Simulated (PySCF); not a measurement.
Substituent chemical shifts

Parent skeleton `[CH3:1][CH:2]=[CH:3][C:4]([CH3:5])([CH3:6])[SiH3:7]`; one hydrogen on atom 3 is replaced by X. Hydrogens on one atom are averaged.

PySCF 2.14.0 with density-fitted response routines calculation with GIAO PBE0/pcSseg-1 shieldings and geometry: GFN2-xTB; one averaged value for each set of equivalent atoms, no solvent model, single conformer, non-relativistic Hamiltonian.

δ = σ(ref) − σ, references computed at the same level: 13C (σ = 186.93 ppm) and 29Si (σ = 349.16 ppm) and 1H (σ = 31.72 ppm) against TMS.

Parent (X = H): C1 22.8, C2 128.4, C3 146.6, C4 27.8, C5/C6 26.9, Si7 -50.3, H(C1) 1.88, H(C2) 5.56, H(C5)/H(C6) 1.18 ppm. Effects are Δδ = δ(X) − δ(H), positive for deshielding.

Known members:
```json
{"X": "OSiH3", "C1": "-8.3", "C2": "-25.9", "C3": "+22.9", "C4": "+5.4", "C5/C6": "+0.2", "Si7": "-1.2", "H(C1)": "-0.06", "H(C2)": "-0.89", "H(C5)/H(C6)": "+0.04"}
{"X": "Cl", "C1": "-4.7", "C2": "-6.4", "C3": "+9.4", "C4": "+7.2", "C5/C6": "+0.8", "Si7": "+1.9", "H(C1)": "+0.17", "H(C2)": "+0.03", "H(C5)/H(C6)": "+0.14"}
```

Four more derivatives gave (Δδ, ppm):
| compound | C1 | C2 | C3 | C4 | C5/C6 | Si7 | H(C1) | H(C2) | H(C5)/H(C6) |
| --- | --- | --- | --- | --- | --- | --- | --- | --- | --- |
| 1 | -8.6 | -32.2 | +22.9 | +5.3 | -1.6 | -10.4 | +0.06 | -1.28 | +0.25 |
| 2 | -6.6 | -6.2 | +5.9 | +4.6 | +0.1 | -0.9 | -0.16 | -0.05 | +0.02 |
| 3 | -0.8 | +19.0 | -16.5 | +1.8 | -0.3 | +2.5 | +0.41 | +0.73 | +0.16 |
| 4 | -6.1 | -3.3 | +8.8 | -0.8 | +1.1 | -5.1 | +0.05 | +0.01 | +0.04 |

Their substituents are CH2OH, CH3, CN, OCH3. Which is which?

Results:

1: X = OCH3 (C/C=C(/OC)C(C)(C)[SiH3]); 2: X = CH3 (C/C=C(\C)C(C)(C)[SiH3]); 3: X = CN (C/C=C(\C#N)C(C)(C)[SiH3]); 4: X = CH2OH (C/C=C(\CO)C(C)(C)[SiH3]).

Time and hardware: 7 timed runs behind this (PBE0/pcSseg-1 NMR shielding; inputs of 21 to 25 atoms) needed 29 s to 3.2 min of wall time each (median 2.7 min), on one thread of Intel Xeon 6975P-C or Intel Xeon at 2.5 GHz. The hosts were shared, so the times are rough.
